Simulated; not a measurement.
`[AlH2][BH]CCl` + `[AlH2][Cl]` → `Cl[CH2][AlH][Cl]` + `[BH2][AlH2]` at 298.15 K and 1 bar (formal exchange of groups at a C–B bond).

Calculated with an electronic-structure code (gas phase, PBE0-D4/def2-TZVP geometries, no zero-point term in ΔE). CCSD(T)/CBS adds triple-zeta CCSD(T) − MP2 to the extrapolated MP2 energy (def2 sets, frozen cores). This one scheme is used for every species. Each species was taken in one conformer, which may not be the lowest. Close contacts that the SMILES don't draw, and that count in the energies: Cl···B 2.18 Å in `[AlH2][BH]CCl`; Al···Cl 2.46 Å in `Cl[CH2][AlH][Cl]`.

```tsv
species	CCSD(T)/CBS energy (Eh)	H − E (kJ/mol)	S (J/(mol·K))
`[AlH2][BH]CCl`	-767.59458	161.1	337.6
`[AlH2][Cl]`	-703.04476	49.7	253.3
`Cl[CH2][AlH][Cl]`	-1201.49759	112.9	329.7
`[BH2][AlH2]`	-269.14094	97.6	260.4
```

H − E and S are ideal-gas, rigid-rotor, harmonic terms from PBE0-D4/def2-TZVP, for one conformer and one mirror image of each species. 1 Eh = 2625.50 kJ/mol, R = 8.31446 J/(mol·K).

**Question.** By hand: ΔE, ΔH, ΔS and ΔG.

**Answer.** ΔE = (-1201.49759) + (-269.14094) − (-767.59458) − (-703.04476) = 0.00081 Eh = 2.1 kJ/mol. Δ(H − E) = 112.9 + 97.6 − 161.1 − 49.7 = -0.3, so ΔH = 1.8 kJ/mol. ΔS = 329.7 + 260.4 − 337.6 − 253.3 = -0.8 J/(mol·K). ΔG = 1.8 − 298.15 × (-0.8)/1000 = 2.0 kJ/mol.

**Question.** By hand: the equilibrium constant, and the temperature at which ΔG would vanish if ΔH and ΔS stayed fixed.

**Answer.** log₁₀ K = −ΔG/(RT ln 10) = -0.4. ΔH and −TΔS have one sign here, so there is no such temperature. One of them is within its doubt of zero, so this could turn.

The number of gas molecules stays the same, so ΔS is small and ΔH decides. The sign of ΔG lies within the doubt. A doubt of 5 kJ/mol in ΔE shifts log₁₀ K by 0.9 here. Other conformers and mirror images would add mixing entropy, several J/(mol·K) or more a flexible species. These are equilibria of isolated gas molecules and say nothing of rates. Largest T1 diagnostic: 0.012 (customary marks: 0.02 for closed shells, 0.045 for open ones).

Wall-clock times of runs on species here (4 to 9 atoms): PBE0-D4/def2-TZVP relaxation (4 runs), 1.8 s to 3.3 min each; PBE0-D4/def2-TZVP vibrational analysis (4 runs), 2.9 s to 2.7 min each. They ran on 2 to 4 threads of Arm Neoverse V1 or Intel Xeon Platinum 8488C. The hosts were shared, and the program was a development build.
